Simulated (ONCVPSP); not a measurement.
**How hard is this Er (Z = 68) ONCV potential?**

```json
{
 "Element": "Er",
 "Generator": "ONCVPSP 4.0.1",
 "Type": "optimised norm-conserving Vanderbilt (ONCV)",
 "Functional": "PBE",
 "Relativity": "scalar-relativistic",
 "Frozen core": "[Kr] 4d10",
 "Valence charge": "22",
 "Reference configuration": "4f12 5s2 5p6 6s1.75 6p0.25",
 "Partial waves": "5s+6s: rc 1.90 bohr, ncon 3, nbas 6, qcut 6.6 1/bohr, 2 projectors; 5p+6p: rc 1.95 bohr, ncon 4, nbas 7, qcut 5.7 1/bohr, 2 projectors; d scattering state at 0.44 Ha: rc 1.50 bohr, ncon 4, nbas 7, qcut 7.4 1/bohr, 2 projectors, debl 3.1 Ha; 4f: rc 1.00 bohr, ncon 4, nbas 9, qcut 14.8 1/bohr, 2 projectors, debl 2.9 Ha",
 "Local potential": "polynomial inside 0.75 bohr (lpopt 5, dvloc0 6 Ha)",
 "Core correction": "none"
}
```

In the d channel the program set the typed energies aside and used 0.050, 3.150 Ha.

**Question.** For each optimised wave give the share of its norm inside rc, the residual kinetic energy above qcut (Ha) and the cutoffs (Ha) for errors of 10, 1, 0.1 and 0.01 mHa per electron.

**Answer.**

```
         wave  norm inside rc  residual KE  10 mHa  1 mHa  0.1 mHa     0.01 mHa
           5s           0.926      3.1e-06    11.2   14.9     17.6         20.1
           6s           0.042      5.8e-07     7.4   12.8     16.3         19.0
           5p           0.821      4.6e-05     5.9    7.9     14.8         34.7
           6p           0.021      7.7e-06     3.6    5.7      8.8         15.9
d projector 1           0.188      1.5e-05     7.1    9.9     12.2         44.4
d projector 2           0.103      2.9e-03    10.1   58.5    101.2        119.8
           4f           0.739      9.3e-04    95.2  109.6    348.7  not reached
f projector 2           0.044      4.4e-04    88.9  104.2    151.5        379.3
```

The occupied waves need 110 Ha and 349 Ha for 1 and 0.1 mHa. Note: ghosts flagged at negative energy: s at -355.5 eV, p at -21.2 eV; GHOST(+) flagged for d at 184.0 eV. A true bound ghost makes a file unfit for plane-wave use. Tests left out (the all-electron energies of this program are off by 10 to 40 meV for near-neutral 4f atoms).

Time and hardware: the ONCVPSP run behind this took 6.8 s of wall time on one thread (processor not recorded).
